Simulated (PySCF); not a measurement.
## Finite-field polarisability of Ar²⁺ (argon, charge +2)

[Ne] 3s2 3p4, high-spin 3P determinant. All numbers are calculated (PySCF 2.14, the spin-free X2C one-electron Hamiltonian (Gaussian nucleus), in aug-cc-pCVTZ-DK (8s7p5d3f, 75 functions)). Frozen: [Ne]. Energy changes in a uniform field (μhartree):

| axis | F (au) | HF | MP2 | CCSD | CCSD(T) |
| --- | --- | --- | --- | --- | --- |
| x | 0.0064 | -98.989 | -97.723 | -97.194 | -97.163 |
| x | 0.0128 | -395.980 | -390.917 | -388.806 | -388.680 |
| y | 0.0066 | -101.501 | -101.597 | -101.404 | -101.474 |
| y | 0.0132 | -406.058 | -406.445 | -405.671 | -405.954 |

By symmetry the remaining axis equals x.

Task: Derive α along x at CCSD(T) from the two fields.

Result: With ΔE = −αF²/2 − γF⁴/24, α = −(16 ΔE(F) − ΔE(2F))/(6F²) = 4.744 bohr³.

Task: And the mean polarisability at each level?

Result: The components xx, yy, zz at CCSD(T) are 4.744, 4.659, 4.744, the third axis being equal by symmetry to one of the two computed. Means: HF 4.776, MP2 4.736, CCSD 4.716, CCSD(T) 4.716 bohr³.
